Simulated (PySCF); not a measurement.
This PySCF input asks for the NMR shieldings of SMILES COB(P)OC(C)C, C4H12BO2P; the geometry comes from GFN2-xTB.

```python
import basis_set_exchange as bse
import numpy as np
from pyscf import gto, dft
from pyscf.prop import nmr

atoms = """
C     2.353447   -0.003772    1.258716
O     1.075114   -0.047646    0.676622
B     0.833379    0.251580   -0.619538
P     2.207824    0.742033   -1.900126
O    -0.386220    0.179149   -1.169284
C    -1.597203   -0.220998   -0.528711
C    -1.960369    0.741342    0.597856
C    -1.502429   -1.658561   -0.027705
H     3.138238   -0.062552    0.496290
H     2.468122    0.928526    1.818581
H     2.443255   -0.848774    1.943302
H     2.521023    1.959542   -1.321097
H     1.327185    1.306164   -2.796220
H    -2.353887   -0.159177   -1.322849
H    -1.197585    0.701417    1.370677
H    -2.920415    0.465000    1.025297
H    -2.022175    1.758038    0.216764
H    -1.187380   -2.313475   -0.836502
H    -0.773892   -1.719755    0.775885
H    -2.471180   -1.987402    0.339008
"""
names = dict.fromkeys(["C", "O", "B", "P", "H"], "pcSseg-1")
basis = {el: gto.basis.parse(bse.get_basis(n, elements=[el], fmt="nwchem")) for el, n in names.items()}
mol = gto.M(atom=atoms, basis=basis, charge=0, verbose=0)
mf = dft.RKS(mol, xc="PBE0")
mf.grids.level = 2
mf.grids.alignment = dft.numint.BLKSIZE   # the property module wants whole blocks of grid points
mf.conv_tol = 1e-9
mf.kernel()

calc = nmr.RKS(mf)   # GIAO
C = mf.mo_coeff
Co = C[:, mf.mo_occ > 0]
resp = mf.gen_response(singlet=True, hermi=2)
def vind(x):   # induced exchange potential for any number of trial vectors
    d = np.einsum("pi,xij,qj->xpq", C, 2 * x.reshape(-1, C.shape[1], Co.shape[1]), Co, optimize=True)
    return np.einsum("xpq,pi,qj->xij", resp(d - d.transpose(0, 2, 1)), C, Co, optimize=True).ravel()
mo1, _ = nmr.rhf.solve_mo1(calc, with_cphf=vind)
sigma = calc.kernel(mo1)
for i, s in enumerate(sigma):   # ppm
    w = np.linalg.eigvalsh((s + s.T) / 2)
    print("%2d %-2s iso %8.1f  s11 %8.1f  s22 %8.1f  s33 %8.1f" % (i, mol.atom_pure_symbol(i), w.mean(), *w))
```

Q: What are the results?

A: 
```
 0 C  iso    129.7  s11    102.1  s22    105.0  s33    182.1
 1 O  iso    202.3  s11      9.5  s22    271.7  s33    325.6
 2 B  iso     68.6  s11     55.0  s22     69.6  s33     81.3
 3 P  iso    588.8  s11    509.5  s22    617.3  s33    639.5
 4 O  iso    159.3  s11     61.7  s22    151.9  s33    264.2
 5 C  iso    112.9  s11     84.1  s22     96.5  s33    158.1
 6 C  iso    162.1  s11    142.6  s22    158.3  s33    185.4
 7 C  iso    162.0  s11    141.8  s22    158.8  s33    185.3
 8 H  iso     27.9  s11     23.2  s22     28.4  s33     32.1
 9 H  iso     27.9  s11     24.2  s22     25.3  s33     34.1
10 H  iso     27.7  s11     23.4  s22     25.7  s33     34.0
11 H  iso     30.4  s11     25.7  s22     28.2  s33     37.3
12 H  iso     30.5  s11     25.0  s22     28.6  s33     37.9
13 H  iso     27.4  s11     24.0  s22     26.5  s33     31.8
14 H  iso     29.6  s11     25.1  s22     30.7  s33     33.1
15 H  iso     30.8  s11     26.5  s22     28.4  s33     37.6
16 H  iso     30.3  s11     26.7  s22     28.0  s33     36.1
17 H  iso     30.4  s11     26.7  s22     28.3  s33     36.1
18 H  iso     29.7  s11     25.4  s22     30.7  s33     32.9
19 H  iso     30.8  s11     26.6  s22     28.3  s33     37.7
```

These numbers come from an equivalent density-fitted implementation of the same equations, which agrees with the script to about 0.01 ppm for H and up to a few tenths of a ppm for heavy atoms, so last digits may differ.

Size and cost of the density-fitted run: 203 basis functions, 74 s wall time on 1 thread of an Arm Neoverse N1, shared host; peak memory 0.91 GiB.
